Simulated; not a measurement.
Consider the formal exchange of groups at the Si–Si bond: `C=CO[SiH2][SiH3]` + CH₄ → `C=CO[SiH2]C` + SiH₄.

Calculated with an electronic-structure code (gas phase, PBE0-D4/def2-TZVP geometries, no zero-point term in ΔE). CCSD(T)/CBS adds triple-zeta CCSD(T) − MP2 to the extrapolated MP2 energy (def2 sets, frozen cores). This one scheme is used for every species. Functionals use def2-TZVPP. Each species was taken in one conformer, which may not be the lowest.

```
       level  ΔE (kJ/mol)
      B2PLYP         -9.2
HF/CBS(def2)        -15.5
```

Problem. What does CCSD(T)/CBS give? (An estimate is asked.)

Solution. Computed: -9.6 kJ/mol. The listed levels differ from it by 0.4, -5.9 kJ/mol.

Largest T1 diagnostic among the species: 0.013.

From PBE to PBE0 (25 % exact exchange), in def2-TZVPP and without D4, ΔE moves by −4.8 kJ/mol.

CCSD(T)/CBS has its own doubt, a few kJ/mol and more with outer-core shells, so smaller differences from it don't rank the levels.

Wall-clock times of runs on species here: PBE0-D4/def2-TZVP relaxation (4 runs), 0.85 to 73 s each. They ran on 2 to 4 threads of AMD EPYC 7R13 or Arm Neoverse V1 (where recorded), plus one NVIDIA H100 GPU for one of the runs. Some shared hosts and GPUs; development build.
